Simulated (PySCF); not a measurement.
Isomers of C4H5FO2, one GFN2-xTB conformer each. Single-point energies are computed at PBE0/pcSseg-1 (PySCF, gas phase, no added dispersion term), electronic only.

```
           SMILES  GFN2-xTB relative energy (kJ/mol)
O=C1CO[C@@H](F)C1                                0.0
      CC(=C=O)OCF                              144.1
  O=C1COC[C@@H]1F                               51.1
    CO/C=C\C(=O)F                               75.1
```

Conformers: `[O:1]=[C:2]1[CH2:3][O:4][C@@H:5]([F:6])[CH2:7]1` with O1–C2–C3–O4 -172°, C2–C3–O4–C5 -25°, C3–O4–C5–F6 -87°, O4–C5–C7–C2 -24°; `[CH3:1][C:2](=[C:3]=[O:4])[O:5][CH2:6][F:7]` with C1–C2–O5–C6 180°, C2–O5–C6–F7 180°; `[O:1]=[C:2]1[CH2:3][O:4][CH2:5][C@@H:6]1[F:7]` with O1–C2–C3–O4 171°, C2–C3–O4–C5 29°, C3–O4–C5–C6 -36°, O4–C5–C6–F7 148°; `[CH3:1][O:2]/[CH:3]=[CH:4]\[C:5](=[O:6])[F:7]` with C1–O2–C3–C4 180°, C3–C4–C5–O6 180°.

**Question.** What does PBE0/pcSseg-1 give for the same structures?

**Answer.** 
| SMILES | PBE0/pcSseg-1 E (Eh) | PBE0/pcSseg-1 (kJ/mol) | GFN2-xTB (kJ/mol) | point group |
| --- | --- | --- | --- | --- |
| O=C1CO[C@@H](F)C1 | -405.24000 | 0.0 | 0.0 | C1 |
| CO/C=C\C(=O)F | -405.22562 | 37.7 | 75.1 | Cs |
| O=C1COC[C@@H]1F | -405.21469 | 66.4 | 51.1 | C1 |
| CC(=C=O)OCF | -405.17560 | 169.1 | 144.1 | Cs |

Both levels put the same isomer lowest; measured from each level's own lowest isomer, the values differ by up to 37.4 kJ/mol (CO/C=C\C(=O)F: 75.1 against 37.7). As drawn, the highest has cumulated double bonds and a C=C bond outside aromatic rings, which the lowest lacks.

**Question.** Which frontier levels, dipoles and rotational constants go with these structures?

**Answer.** 
| SMILES | HOMO (eV, PBE0/pcSseg-1) | LUMO (eV) | dipole (D) | A, B, C (MHz) |
| --- | --- | --- | --- | --- |
| O=C1CO[C@@H](F)C1 | -7.67 | -1.07 | 1.63 | 5140, 2258, 1881 |
| CO/C=C\C(=O)F | -7.53 | -1.43 | 6.28 | 7682, 1502, 1266 |
| O=C1COC[C@@H]1F | -7.52 | -1.41 | 2.12 | 3616, 3081, 1781 |
| CC(=C=O)OCF | -6.33 | -1.77 | 1.31 | 4170, 1707, 1230 |

**Question.** As an exercise, what shares would exp(−E/RT) give at 2000 K from these electronic energies alone (no entropy, no degeneracies)?

**Answer.** RT = 16.629 kJ/mol: O=C1CO[C@@H](F)C1 89.1 %, CO/C=C\C(=O)F 9.2 %, O=C1COC[C@@H]1F 1.6 %, CC(=C=O)OCF under 0.1 %.

Cost: 4 timed runs behind this (PBE0/pcSseg-1 NMR shielding; inputs of 12 atoms) took 7 to 14 s of wall time each, on one thread of various AMD EPYC and Arm Neoverse processors. The hosts were shared, so the times are rough.
